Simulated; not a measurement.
Species: Fl I. Configuration: [Rn] 5f14 6d10 7s2 7p2 (a chosen configuration; the ground configuration is not known).

All-electron calculation, Dirac Kohn-Sham, PBEsol, spin-unpolarised, spherical densities, point nucleus; open shells fill j = l - 1/2 first. Program: a radial shooting solver on a logarithmic mesh with Libxc functionals.

Energy parts (hartree):
total: -49950.0144
kinetic: 75230.9467
electron-nucleus: -142100.1745
Hartree: 17641.5988
exchange-correlation: -722.3854

Orbitals (lengths in bohr, moments of r in powers of bohr; <r^-3> diverges for s and p1/2):
| orbital | occ. | eigenvalue (hartree) | <r^2> | <r^-3> | <r^4> | <1/r> |
|---|---|---|---|---|---|---|
| 1s1/2 | 2 | -7456.767 | 0.0001294 | - | 5.376e-08 | 203.4 |
| 2s1/2 | 2 | -1529.647 | 0.001836 | - | 6.365e-06 | 54.75 |
| 2p1/2 | 2 | -1481.089 | 0.001182 | - | 3.334e-06 | 54.21 |
| 2p3/2 | 4 | -1036.390 | 0.002336 | 79380 | 0.00001082 | 29.37 |
| 3s1/2 | 2 | -411.0854 | 0.01226 | - | 0.0002325 | 18.85 |
| 3p1/2 | 2 | -389.9038 | 0.01074 | - | 0.0001890 | 18.62 |
| 3p3/2 | 4 | -281.9274 | 0.01676 | 21770 | 0.0004408 | 12.00 |
| 3d3/2 | 4 | -253.0440 | 0.01223 | 3950 | 0.0002639 | 11.90 |
| 3d5/2 | 6 | -235.2088 | 0.01373 | 2584 | 0.0003250 | 10.98 |
| 4s1/2 | 2 | -118.3933 | 0.05525 | - | 0.004374 | 7.926 |
| 4p1/2 | 2 | -108.4793 | 0.05377 | - | 0.004243 | 7.761 |
| 4p3/2 | 4 | -77.52937 | 0.07788 | 6435 | 0.008758 | 5.519 |
| 4d3/2 | 4 | -63.43016 | 0.07365 | 1147 | 0.008232 | 5.353 |
| 4d5/2 | 6 | -58.58402 | 0.08037 | 721.7 | 0.009747 | 5.024 |
| 4f5/2 | 6 | -40.10104 | 0.06837 | 197.6 | 0.007855 | 4.814 |
| 4f7/2 | 8 | -38.66688 | 0.07130 | 178.2 | 0.008494 | 4.692 |
| 5s1/2 | 2 | -31.24706 | 0.2124 | - | 0.06258 | 3.643 |
| 5p1/2 | 2 | -26.88203 | 0.2209 | - | 0.06864 | 3.508 |
| 5p3/2 | 4 | -17.89516 | 0.3159 | 1861 | 0.1401 | 2.642 |
| 5d3/2 | 4 | -11.92474 | 0.3535 | 301.5 | 0.1822 | 2.442 |
| 5d5/2 | 6 | -10.68256 | 0.3861 | 185.6 | 0.2175 | 2.305 |
| 5f5/2 | 6 | -3.60176 | 0.5159 | 38.54 | 0.4364 | 1.948 |
| 5f7/2 | 8 | -3.33117 | 0.5408 | 34.15 | 0.4812 | 1.897 |
| 6s1/2 | 2 | -5.89554 | 0.8638 | - | 1.041 | 1.626 |
| 6p1/2 | 2 | -4.30953 | 0.9848 | - | 1.381 | 1.503 |
| 6p3/2 | 4 | -2.35647 | 1.528 | 377.2 | 3.386 | 1.131 |
| 6d3/2 | 4 | -0.62249 | 2.585 | 39.87 | 11.19 | 0.8712 |
| 6d5/2 | 6 | -0.46597 | 3.041 | 22.54 | 16.00 | 0.8021 |
| 7s1/2 | 2 | -0.49620 | 5.436 | - | 45.74 | 0.5928 |
| 7p1/2 | 2 | -0.18143 | 9.102 | - | 145.4 | 0.4608 |
| 7p3/2 | 0 | -0.04862 | 23.14 | 17.89 | 1061 | 0.2905 |

The highest occupied level is 7p1/2 at -4.937 eV. Summed over all electrons, <r^2> = 83.30 bohr^2, which gives a Langevin (diamagnetic) susceptibility term of -66 x 10^-6 cm^3/mol. The density falls to 0.001 e/bohr^3 at r = 4.44 bohr.

Cost: the calculation behind this took 0.23 s of wall time on one thread (processor not recorded).
